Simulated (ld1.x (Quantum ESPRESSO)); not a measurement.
terbium (Tb): TM pseudisation with PBEsol, scalar-relativistic reference atom.

```
Element                 : terbium (Tb)
Generator               : ld1.x (Quantum ESPRESSO) 7.5
Type                    : norm-conserving Troullier–Martins (Kleinman–Bylander form)
Functional              : PBEsol
Relativity              : scalar-relativistic
Frozen core             : [Xe]
Valence charge          : 11
Reference configuration : 4f9 5d0.5 6s1.5 6p0
Partial waves           : 6p (bound, empty): rc 4.20 bohr; 5d (bound): rc 3.25 bohr; 4f (bound): rc 1.20 bohr; 6s (bound): rc 3.65 bohr
Local potential         : the s channel
Core correction         : a·sin(br)/r model core inside 1.00 bohr
```

All-electron outer shells of the reference configuration (PBEsol, scalar-relativistic, ld1.x):

```csv
shell,level (eV),outermost node (bohr),outermost maximum (bohr)
5s,-47.00,0.64,1.18
5p,-24.37,0.69,1.35
6s,-3.57,1.61,3.54
4f,-2.59,–,0.56
6p,-1.10,1.96,4.96
5d,-1.08,0.78,2.17
```

Estimate the cutoffs (Ry, on a coarse ladder) from which the occupation-weighted sum of valence levels, in a spherical-Bessel basis at the reference potential, stays within 10 and 1 mRy of its value at 400 Ry.

260 Ry and over 300 Ry.

What does a ghost test show?

No extra level below or beside the all-electron valence levels (p, d, f, s tested).

Which valence shell sets the plane-wave cutoff?

4f: its level needs 260 Ry to come within 1 mRy, against 15 Ry for 5d.

Tests: 4f9 5d0 6s2 6p0; 4f9 5d0 6s1 6p0; 4f9 5d0 6s0 6p0; 4f9 5d1 6s1 6p0; 4f8 5d0 6s2 6p0; 4f9 5d1 6s0 6p0; 4f9 5d0 6s1.5 6p0. Which has the largest error in its energy relative to the reference configuration, and how large is it?

4f8 5d0 6s2 6p0, with -2061 meV (all-electron minus pseudo) on +8.88 eV.

Timing: the calculation behind this took 2.3 s on one thread (processor not recorded).
